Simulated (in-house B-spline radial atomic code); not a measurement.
Radial electron density of neutral oganesson, [Rn] 5f14 6d10 7s2 7p6. Method: Dirac-Kohn-Sham B97-1, spherical fractional occupations, Fermi nucleus of rms radius 6.13519 fm. Calculated with a B-spline radial code for spherical atoms.

Columns: r (bohr), 4πr²n(r) (electrons per bohr), bar.

```
0.000169    14.75 ###
0.000214    20.37 ####
0.000271    27.43 #####
0.000343    36.28 #######
0.000433    47.02 ########
0.000548    60.24 ###########
0.000692     75.9 ##############
0.000875    94.37 #################
 0.00111    115.8 #####################
  0.0014    138.9 #########################
 0.00177    163.5 #############################
 0.00224    187.7 ##################################
 0.00283    209.1 #####################################
 0.00358    224.6 ########################################
 0.00452    231.5 ##########################################
 0.00572    227.7 #########################################
 0.00723    214.8 #######################################
 0.00914      198 ####################################
  0.0116    186.8 #################################
  0.0146    190.6 ##################################
  0.0185    210.8 ######################################
  0.0233    234.1 ##########################################
  0.0295    240.7 ###########################################
  0.0373    222.3 ########################################
  0.0472    203.1 ####################################
  0.0597    215.7 #######################################
  0.0754    245.4 ############################################
  0.0954    236.6 ##########################################
   0.121    190.3 ##################################
   0.152    179.8 ################################
   0.193    198.1 ####################################
   0.244    162.9 #############################
   0.308    101.3 ##################
   0.389    85.26 ###############
   0.492    84.32 ###############
   0.623    62.15 ###########
   0.787    39.59 #######
   0.995    26.68 #####
    1.26    17.67 ###
    1.59    10.84 ##
    2.01    6.273 #
    2.54    3.468 #
    3.22    1.716 
    4.07   0.7061 
    5.14   0.2169 
     6.5  0.04355 
    8.22  0.00507 
    10.4 0.0003037
```

On this grid the curve has 4 maxima, near 0.00452, 0.0295, 0.0754, 0.193 bohr.

The 7p3/2 radial function P(r) = rR(r), positive near the nucleus, with its small component Q(r) (sign convention: Q ≈ (P' + κP/r)/2c):

| r (bohr) | P | Q |
| --- | --- | --- |
| 0.000692 | 0.0007174 | -0.000163 |
| 0.00111 | 0.001641 | -0.0003736 |
| 0.00177 | 0.003656 | -0.0008358 |
| 0.00283 | 0.007986 | -0.001837 |
| 0.00452 | 0.01672 | -0.003892 |
| 0.00723 | 0.03282 | -0.007811 |
| 0.0116 | 0.05761 | -0.01434 |
| 0.0185 | 0.08152 | -0.02241 |
| 0.0295 | 0.07283 | -0.02662 |
| 0.0472 | -0.009884 | -0.01692 |
| 0.0754 | -0.1095 | 0.006405 |
| 0.121 | -0.01657 | 0.01459 |
| 0.193 | 0.1528 | -0.005704 |
| 0.308 | -0.08788 | -0.006851 |
| 0.492 | -0.1351 | 0.007702 |
| 0.787 | 0.3034 | -0.0008049 |
| 1.26 | -0.005975 | -0.004235 |
| 2.01 | -0.5991 | 0.0009512 |
| 3.22 | -0.5678 | 0.001997 |
| 5.14 | -0.2285 | 0.0007844 |
| 8.22 | -0.03556 | 0.0001142 |

Cost: the run behind this took 4.6 s of wall time on one thread (processor not recorded).
